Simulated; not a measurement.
Ar4+, 14 electrons, occupied as [Ne] 3s2 3p2.

All-electron calculation, scalar-relativistic Kohn-Sham, SOGGA, spin-polarised, spherical densities, point nucleus; open shells are filled with parallel spins first. Program: a radial shooting solver on a logarithmic mesh with Libxc functionals.

Energy parts (hartree):
part                       energy
total                  -523.12077
kinetic                 525.99809
electron-nucleus      -1215.39574
Hartree                 194.33589
exchange-correlation    -28.05902

Orbitals (lengths in bohr, moments of r in powers of bohr):
| orbital | occ. | eigenvalue (hartree) | <r^2> | <1/r> |
|---|---|---|---|---|
| 1s up | 1 | -117.0924 | 0.009906 | 17.68 |
| 1s down | 1 | -117.0711 | 0.009904 | 17.68 |
| 2s up | 1 | -13.38981 | 0.2027 | 3.559 |
| 2s down | 1 | -13.36898 | 0.2022 | 3.560 |
| 2p up | 3 | -10.95029 | 0.1748 | 3.464 |
| 2p down | 3 | -10.92204 | 0.1744 | 3.464 |
| 3s up | 1 | -3.04631 | 1.787 | 1.113 |
| 3s down | 1 | -2.90968 | 1.808 | 1.111 |
| 3p up | 2 | -2.45364 | 2.042 | 1.021 |
| 3p down | 0 | -2.32138 | 2.088 | 1.014 |
| 3d up | 0 | -1.59795 | 2.587 | 0.8230 |
| 3d down | 0 | -1.48142 | 2.726 | 0.8120 |
| 4s up | 0 | -1.15017 | 8.838 | 0.4908 |

The highest occupied level is 3p up at -66.767 eV. For comparison, the ionisation energy in NIST's Atomic Spectra Database is 74.8 eV (semi-empirical). In exact Kohn-Sham theory the highest level is minus the ionisation energy, but local and semilocal functionals leave it too shallow, through self-interaction and a potential that decays too fast; potentials with the right tail come closer. Spin moment in Bohr magnetons: 2.

Time and hardware: the run behind this needed 0.14 s of wall time on one thread (processor not recorded).
